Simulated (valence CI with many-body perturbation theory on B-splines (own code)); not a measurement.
## E1 transitions of Lr²⁰⁺

Computed by valence CI with perturbative core correlation (CI+MBPT): five valence electrons over a frozen Dirac-Fock core [Xe] 4f14 5d10, radial functions for each j: 7 s, 7 p, 7 d, 7 f, 4 g, 2 h, with the one-electron correlation potential Σ1, the two-electron term Σ2, the three-electron term Σ3, Breit, model QED; selected CI, second order for the rest, scaled by the run's own slope (own B-spline code, finite nucleus).

No measured levels were compared; by estimate terms of the open shell hold to a few per cent of their energy, and close levels can change places. Among the levels kept, up to 1500 cm⁻¹ of a level comes from second order outside the variational space, and about a tenth of that is noise between levels of different J, which matters for small intervals.

Lines 101 to 150 of 525 in falling wavelength, among levels below 288460 cm⁻¹, chosen from the strongest by gf and those to the six lowest levels. Wavelengths and rates use the calculated energies, so an error of 2000 cm⁻¹ moves a line at 61.47 nm by 1.2 % and its rate by three times that or more. Electric multipoles are in the length gauge, E1 and E2 with the static RPA response of the core. Weak lines are less certain than strong ones. Lines between different terms over intervals too small for the method are left out, as are lines whose strength nearly cancels. Where a level lies close to another of its J and parity, the split of strength between their lines is uncertain. The highest levels of a list are the least certain.

Levels are named by their leading jj configuration (3d3/2^4 stands for four electrons in 3d with j = 3/2), which in mixed levels can hold well under half, so a name can repeat and another be missing. Letters in brackets count levels of one name in rising energy.

| λ vac (nm) | Upper | Lower | A (s⁻¹) | S (a.u.) |
| --- | --- | --- | --- | --- |
| 61.47 | (5f5/2 5f7/2^3 6s) J=9/2 [d] | (5f5/2 5f7/2^2 6s^2) J=9/2 [c] | 9.53e+05 | 1.09e-03 |
| 61.47 | (5f5/2^4 6s) J=9/2 | (5f5/2^3 6s^2) J=9/2 | 1.35e+05 | 1.55e-04 |
| 61.47 | (5f5/2^2 5f7/2^2 6s) J=11/2 [j] | (5f7/2^3 6s^2) J=9/2 | 2.57e+06 | 3.53e-03 |
| 61.41 | (5f5/2^2 5f7/2^2 6s) J=11/2 [d] | (5f5/2 5f7/2^2 6s^2) J=9/2 [a] | 1.41e+06 | 1.94e-03 |
| 61.25 | (5f5/2^2 5f7/2^2 6s) J=7/2 [a] | (5f5/2^2 5f7/2 6s^2) J=5/2 [b] | 1.46e+06 | 1.32e-03 |
| 61.06 | (5f5/2^2 5f7/2^2 6s) J=5/2 [a] | (5f5/2^2 5f7/2 6s^2) J=5/2 [b] | 2.02e+06 | 1.36e-03 |
| 61.00 | (5f5/2^3 6s 6p1/2) J=9/2 [b] | (5f5/2 5f7/2^2 6s^2) J=7/2 [d] | 1.35e+06 | 1.52e-03 |
| 60.85 | (5f5/2^2 5f7/2^2 6s) J=9/2 [a] | (5f5/2^2 5f7/2 6s^2) J=7/2 [a] | 1.20e+06 | 1.33e-03 |
| 60.78 | (5f5/2^2 5f7/2^2 6s) J=11/2 [f] | (5f5/2 5f7/2^2 6s^2) J=9/2 [b] | 1.55e+06 | 2.06e-03 |
| 60.69 | (5f5/2^3 6s 6p1/2) J=9/2 [b] | (5f5/2^2 6s^2 6p1/2) J=9/2 | 1.44e+06 | 1.58e-03 |
| 60.65 | (5f5/2 5f7/2^3 6s) J=13/2 [d] | (5f7/2^3 6s^2) J=11/2 | 6.58e+05 | 1.02e-03 |
| 60.53 | (5f5/2^2 5f7/2^2 6s) J=15/2 [e] | (5f5/2 5f7/2^2 6s^2) J=17/2 | 1.30e+06 | 2.27e-03 |
| 60.41 | (5f5/2 5f7/2^3 6s) J=7/2 [a] | (5f5/2 5f7/2^2 6s^2) J=5/2 [b] | 1.08e+06 | 9.43e-04 |
| 60.32 | (5f5/2^2 5f7/2^2 6s) J=17/2 [e] | (5f5/2 5f7/2^2 6s^2) J=17/2 | 6.37e+06 | 1.24e-02 |
| 60.21 | (5f5/2^2 5f7/2^2 6s) J=9/2 [e] | (5f5/2 5f7/2^2 6s^2) J=9/2 [a] | 1.07e+06 | 1.15e-03 |
| 60.19 | (5f5/2^2 5f7/2^2 6s) J=15/2 [f] | (5f7/2^3 6s^2) J=15/2 | 8.35e+05 | 1.44e-03 |
| 60.14 | (5f5/2^2 5f7/2^2 6s) J=15/2 [a] | (5f5/2^2 5f7/2 6s^2) J=15/2 | 6.84e+05 | 1.18e-03 |
| 59.99 | (5f5/2^2 5f7/2^2 6s) J=5/2 [h] | (5f5/2 5f7/2^2 6s^2) J=3/2 [b] | 1.79e+06 | 1.14e-03 |
| 59.90 | (5f5/2^2 5f7/2^2 6s) J=9/2 [j] | (5f5/2 5f7/2^2 6s^2) J=9/2 [b] | 1.18e+06 | 1.25e-03 |
| 59.87 | (5f5/2^2 5f7/2^2 6s) J=13/2 [a] | (5f5/2^2 5f7/2 6s^2) J=11/2 [b] | 1.29e+06 | 1.91e-03 |
| 59.79 | (5f5/2^2 5f7/2^2 6s) J=7/2 [b] | (5f5/2^2 5f7/2 6s^2) J=5/2 [b] | 1.66e+06 | 1.40e-03 |
| 59.59 | (5f5/2^3 5f7/2 6s) J=7/2 [c] | (5f5/2^2 5f7/2 6s^2) J=9/2 [a] | 4.15e+05 | 3.47e-04 |
| 59.43 | (5f5/2 5f7/2^3 6s) J=9/2 [d] | (5f5/2 5f7/2^2 6s^2) J=7/2 [c] | 1.03e+06 | 1.07e-03 |
| 59.41 | (5f5/2^2 5f7/2^2 6s) J=5/2 [b] | (5f5/2^2 5f7/2 6s^2) J=5/2 [b] | 3.19e+06 | 1.98e-03 |
| 59.30 | (5f5/2^2 5f7/2^2 6s) J=17/2 [a] | (5f5/2^2 5f7/2 6s^2) J=15/2 | 7.19e+05 | 1.33e-03 |
| 59.26 | (5f5/2^2 5f7/2^2 6s) J=5/2 [b] | (5f5/2^2 5f7/2 6s^2) J=3/2 [b] | 2.28e+06 | 1.40e-03 |
| 59.09 | (5f5/2^3 5f7/2 6s) J=11/2 [c] | (5f5/2^2 5f7/2 6s^2) J=9/2 [a] | 1.47e+06 | 1.80e-03 |
| 59.05 | (5f5/2^2 5f7/2^2 6s) J=11/2 [e] | (5f5/2 5f7/2^2 6s^2) J=11/2 [a] | 2.66e+06 | 3.24e-03 |
| 58.94 | (5f5/2^2 5f7/2^2 6s) J=13/2 [d] | (5f5/2 5f7/2^2 6s^2) J=11/2 [a] | 2.43e+06 | 3.44e-03 |
| 58.94 | (5f5/2^3 6s 6p1/2) J=9/2 [a] | (5f5/2 5f7/2^2 6s^2) J=7/2 [a] | 1.09e+06 | 1.11e-03 |
| 58.78 | (5f5/2^2 5f7/2^2 6s) J=11/2 [c] | (5f5/2^2 5f7/2 6s^2) J=11/2 [b] | 9.19e+05 | 1.11e-03 |
| 58.52 | (5f5/2^2 5f7/2^2 6s) J=9/2 [n] | (5f7/2^3 6s^2) J=9/2 | 1.15e+06 | 1.13e-03 |
| 58.50 | (5f5/2^2 5f7/2^2 6s) J=13/2 [e] | (5f5/2 5f7/2^2 6s^2) J=11/2 [a] | 1.60e+06 | 2.21e-03 |
| 58.31 | (5f5/2^2 5f7/2^2 6s) J=7/2 [k] | (5f5/2 5f7/2^2 6s^2) J=5/2 [b] | 1.44e+06 | 1.13e-03 |
| 58.25 | (5f5/2^2 5f7/2^2 6s) J=9/2 [g] | (5f5/2 5f7/2^2 6s^2) J=7/2 [a] | 3.16e+06 | 3.08e-03 |
| 58.24 | (5f5/2^2 5f7/2^2 6s) J=11/2 [h] | (5f5/2 5f7/2^2 6s^2) J=9/2 [b] | 3.30e+06 | 3.86e-03 |
| 58.21 | (5f5/2 5f7/2^3 6s) J=13/2 [b] | (5f5/2 5f7/2^2 6s^2) J=13/2 [b] | 1.40e+06 | 1.91e-03 |
| 58.20 | (5f5/2^2 5f7/2^2 6s) J=5/2 [a] | (5f5/2^2 5f7/2 6s^2) J=7/2 [b] | 1.65e+06 | 9.65e-04 |
| 58.15 | (5f5/2 5f7/2^3 6s) J=15/2 [c] | (5f7/2^3 6s^2) J=15/2 | 1.02e+06 | 1.58e-03 |
| 58.06 | (5f5/2^2 5f7/2^2 6s) J=9/2 [k] | (5f5/2 5f7/2^2 6s^2) J=11/2 [b] | 2.34e+06 | 2.27e-03 |
| 58.05 | (5f5/2^3 5f7/2 6s) J=3/2 [a] | (5f5/2^3 6s^2) J=3/2 | 1.39e+06 | 5.37e-04 |
| 58.05 | (5f5/2^2 5f7/2^2 6s) J=11/2 [i] | (5f5/2 5f7/2^2 6s^2) J=11/2 [b] | 1.34e+06 | 1.55e-03 |
| 58.04 | (5f5/2^2 5f7/2^2 6s) J=9/2 [a] | (5f5/2^2 5f7/2 6s^2) J=9/2 [a] | 2.67e+05 | 2.57e-04 |
| 57.97 | (5f5/2^3 5f7/2 6s) J=7/2 [d] | (5f5/2^2 5f7/2 6s^2) J=7/2 [b] | 4.48e+06 | 3.45e-03 |
| 57.90 | (5f5/2^2 5f7/2^2 6s) J=9/2 [c] | (5f5/2^2 5f7/2 6s^2) J=7/2 [b] | 3.38e+06 | 3.23e-03 |
| 57.50 | (5f5/2^2 5f7/2^2 6s) J=5/2 [k] | (5f5/2 5f7/2^2 6s^2) J=5/2 [b] | 2.75e+06 | 1.55e-03 |
| 57.47 | (5f5/2^2 5f7/2^2 6s) J=9/2 [k] | (5f5/2 5f7/2^2 6s^2) J=9/2 [b] | 3.29e+06 | 3.08e-03 |
| 57.46 | (5f5/2^2 5f7/2^2 6s) J=11/2 [i] | (5f5/2 5f7/2^2 6s^2) J=9/2 [b] | 7.92e+05 | 8.90e-04 |
| 57.16 | (5f5/2^3 5f7/2 6s) J=5/2 [a] | (5f5/2^3 6s^2) J=3/2 | 1.57e+06 | 8.67e-04 |
| 57.12 | (5f5/2^2 5f7/2^2 6s) J=9/2 [l] | (5f5/2 5f7/2^2 6s^2) J=7/2 [b] | 1.31e+06 | 1.21e-03 |

Time and hardware: the run behind this needed 30 min (wall time) on one thread of Intel Xeon at 2.3 GHz. The host was shared with other jobs.
